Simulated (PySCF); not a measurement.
Someone meant to run HF/STO-3G (PySCF) on Al$_{2}$Cl$_{6}$, singlet, at a GFN2-xTB geometry (such geometries of metal compounds can be far from the true shape).

Input for PySCF:
```python
from pyscf import gto, scf

mol = gto.Mole()
mol.atom = '''
Al
Al 1 3.248658
Cl 1 2.247591 2 43.722334
Cl 1 2.026515 3 107.570583 2 -107.628084
Cl 1 2.026515 4 130.619398 3 133.532158
Cl 2 2.247591 3 87.444668 1 -0.000000
Cl 2 2.026515 6 107.570582 1 -107.628084
Cl 2 2.026515 7 130.619398 6 133.532158
'''
mol.basis = 'sto-3g'
mol.verbose = 4
mol.build()

mf = scf.RHF(mol)
mf.max_cycle = 2
mf.kernel()
```

It wrote (shortened):

```
[INPUT] num. electrons = 128
[INPUT] charge = 0
[INPUT] spin (= nelec alpha-beta = 2S) = 0
[INPUT] symmetry False subgroup None
[INPUT] Mole.unit = angstrom
[INPUT] Symbol           X                Y                Z      unit          X                Y                Z       unit  Magmom
[INPUT]  1 Al     0.000000000000   0.000000000000   0.000000000000 AA    0.000000000000   0.000000000000   0.000000000000 Bohr   0.0
[INPUT]  2 Al     3.248658000000   0.000000000000   0.000000000000 AA    6.139073892377   0.000000000000   0.000000000000 Bohr   0.0
[INPUT]  3 Cl     1.624329034496   0.000000000000   1.553454373637 AA    3.069537011377   0.000000000000   2.935603313182 Bohr   0.0
[INPUT]  4 Cl    -0.846502211404   1.841248774966  -0.000000013208 AA   -1.599657343392   3.479455911877  -0.000000024959 Bohr   0.0
[INPUT]  5 Cl    -0.846502227700  -1.841248767474   0.000000002114 AA   -1.599657374187  -3.479455897719   0.000000003995 Bohr   0.0
[INPUT]  6 Cl     1.624328932545   0.000000000000  -1.553454339175 AA    3.069536818717   0.000000000000  -2.935603248058 Bohr   0.0
[INPUT]  7 Cl     4.095160189270   1.841248785142  -0.000000030394 AA    7.738731193942   3.479455931106  -0.000000057437 Bohr   0.0
[INPUT]  8 Cl     4.095160249834  -1.841248757298  -0.000000003380 AA    7.738731308391  -3.479455878489  -0.000000006387 Bohr   0.0

nuclear repulsion = 1169.02438802373
number of shells = 40
number of NR pGTOs = 216
number of NR cGTOs = 72
basis = sto-3g
ecp = {}

******** <class 'pyscf.scf.hf.RHF'> ********
method = RHF
initial guess = minao
damping factor = 0
level_shift factor = 0
DIIS = <class 'pyscf.scf.diis.CDIIS'>
diis_start_cycle = 1
diis_space = 8
diis_damp = 0
SCF conv_tol = 1e-09
SCF conv_tol_grad = None
SCF max_cycles = 2
direct_scf = True
direct_scf_tol = 1e-13
Set gradient conv threshold to 3.16228e-05
Initial guess from minao.
init E= -3204.98113017752
  HOMO = -0.607572860768343  LUMO = -0.00783013246814379  gap/eV = 16.31983
cycle= 1 E= -3206.01731627694  delta_E= -1.04  |g|= 0.476  |ddm|= 3.44
  HOMO = -0.411501783931234  LUMO = 0.170087216251825  gap/eV = 15.82584
cycle= 2 E= -3206.12089334093  delta_E= -0.104  |g|= 0.0867  |ddm|= 1.14
SCF not converged.
SCF energy = -3206.12089334093
```

Q: What went wrong, and how is it mended?

A: max_cycle is too small for the SCF. The run doesn't converge: `SCF not converged.`. Mend: leave the default of 50.
```diff
 mf = scf.RHF(mol)
-mf.max_cycle = 2
 mf.kernel()
```
The mended run converges to -3206.12353 Eh.
